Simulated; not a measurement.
Harmonic frequencies (cm⁻¹) at PBE0-D4/def2-TZVP from the program: 348, 378, 380, 514, 531, 598, 637, 708, 956, 985, 1102, 1270, 1950, 2707, 3360.

Problem. Which molecule is it?
A. `B[O][GaH2]`
B. `B[Se]C=O`
C. `FB1C=CO1`
D. `B1N=C=C[Se]1`

Solution. D.

Wall times of runs on species here: PBE0-D4/def2-TZVP vibrational analysis (4 runs), 92 s to 2.8 min each. They ran on 2 threads of various Arm Neoverse processors. Shared hosts; development build.
